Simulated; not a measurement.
Reaction (hydrogenolysis of the Si–C bond): `C[SiH]1C[SiH2]C1` + H₂ → `C1[SiH2]C[SiH2]1` + CH₄

Program: an electronic-structure code. Geometries: PBE0-D4/def2-TZVP. ΔE: electronic, gas phase. CCSD(T)/CBS is the MP2 limit (def2-TZVPP, def2-QZVPP) plus CCSD(T) − MP2 in def2-TZVPP, frozen cores. This one scheme is used for every species. DFT in def2-TZVPP.

CCSD(T)/CBS gives -21.4 kJ/mol.

(1) Another level gave -22.1 kJ/mol. Which?
A. PBE0-D4/def2-TZVPP
B. B2PLYP/def2-TZVPP
C. MP2/def2-TZVPP
D. HF/def2-TZVPP

Largest T1 diagnostic among the species: 0.011.

Answers

(1) A. PBE0-D4 -22.1, B2PLYP -28.7, HF/def2-TZVPP -45.8, MP2/def2-TZVPP -17.9 kJ/mol.

The D4 term adds +9.5 kJ/mol with B3LYP and +5.5 kJ/mol with PBE0; it sums over pairs of atoms, weighted by their polarisabilities, and B3LYP, whose exchange is more repulsive, gets the larger term. In def2-TZVPP, CCSD(T) changes the Hartree–Fock value by +22.4 kJ/mol (the triples alone add +4.1 kJ/mol) and MP2 changes it by +27.9 kJ/mol.

B3LYP here is the variant with VWN-RPA as its local correlation; programs differ in this.

CCSD(T)/CBS has its own doubt, a few kJ/mol and more with outer-core shells, so smaller differences from it don't rank the levels.

Wall times of runs on species here (2 to 15 atoms): PBE0-D4/def2-TZVPP single point (4 runs), 0.05 to 3.7 s each; CCSD(T)/def2-TZVPP single point (4 runs), 0.1 s to 9.5 min each. They ran on 2 to 4 threads of AMD EPYC 7B13 (where recorded). Some hosts were shared, so the times are rough. The program was a development build.
